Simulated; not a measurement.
Task: The mean radii <r> (bohr) of the occupied orbitals of an atom or ion are listed with their occupations. Method: Dirac Kohn-Sham, PBE, spin-unpolarised, spherical densities, point nucleus; computed with a radial shooting solver on a logarithmic mesh with Libxc functionals.

| orbital | occ. | <r> |
|---|---|---|
| 1s1/2 | 2 | 0.009360 |
| 2s1/2 | 2 | 0.03848 |
| 2p1/2 | 2 | 0.02983 |
| 2p3/2 | 4 | 0.04370 |
| 3s1/2 | 2 | 0.1026 |
| 3p1/2 | 2 | 0.09506 |
| 3p3/2 | 4 | 0.1198 |
| 3d3/2 | 4 | 0.1020 |
| 3d5/2 | 6 | 0.1086 |
| 4s1/2 | 2 | 0.2206 |
| 4p1/2 | 2 | 0.2167 |
| 4p3/2 | 4 | 0.2616 |
| 4d3/2 | 4 | 0.2528 |
| 4d5/2 | 6 | 0.2644 |
| 4f5/2 | 6 | 0.2435 |
| 4f7/2 | 8 | 0.2489 |
| 5s1/2 | 2 | 0.4355 |
| 5p1/2 | 2 | 0.4432 |
| 5p3/2 | 4 | 0.5304 |
| 5d3/2 | 4 | 0.5586 |
| 5d5/2 | 6 | 0.5839 |
| 6s1/2 | 2 | 0.8807 |
| 6p1/2 | 2 | 0.9387 |
| 5f5/2 | 6 | 0.6670 |
| 5f7/2 | 8 | 0.6828 |
| 6p3/2 | 4 | 1.168 |
| 6d3/2 | 4 | 1.499 |
| 7s1/2 | 2 | 2.194 |
| 6d5/2 | 6 | 1.620 |
| 7p1/2 | 2 | 2.818 |

Name the element and its charge. Open shells, if any, fill j = l - 1/2 first.

Result: Z = 114, flerovium, charge 0: Fl in [Rn] 5f14 6d10 7s2 7p2. The 1s radius gives Z: for a bare nucleus <r> = (2 gamma + 1)/(2Z) with gamma = sqrt(1 - (Z/c)^2), 0.009254 bohr for Z = 114, and screening makes it slightly larger (0.009360 here). The occupations add up to 114, and the charge is Z minus that.

Timing: the run behind this needed 0.33 s of wall time on one thread (processor not recorded).
